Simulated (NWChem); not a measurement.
Two isomers of C2H4O3Si, each optimised at PBE0/def2-SVP with NWChem. Flexible species stand in one conformer each, which need not be the lowest. 

A: O[Si]1(O)C=CO1
B: O=CC1O[SiH2]O1

Q: Which is lower in energy, by how much, and how do their other properties compare?

A: A is lower by 46.0 kcal/mol in electronic energy; with zero-point energies, B − A = 44.2 kcal/mol.
|  | A | B |
|---|---|---|
| highest occupied level (eV) | -6.75 | -7.48 |
| orbital gap (eV) | 6.72 | 5.99 |
| dipole (D) | 1.57 | 3.25 |
| highest harmonic frequency (cm⁻¹) | 3936 | 3087 |
| zero-point energy (kcal/mol) | 41.2 | 39.5 |
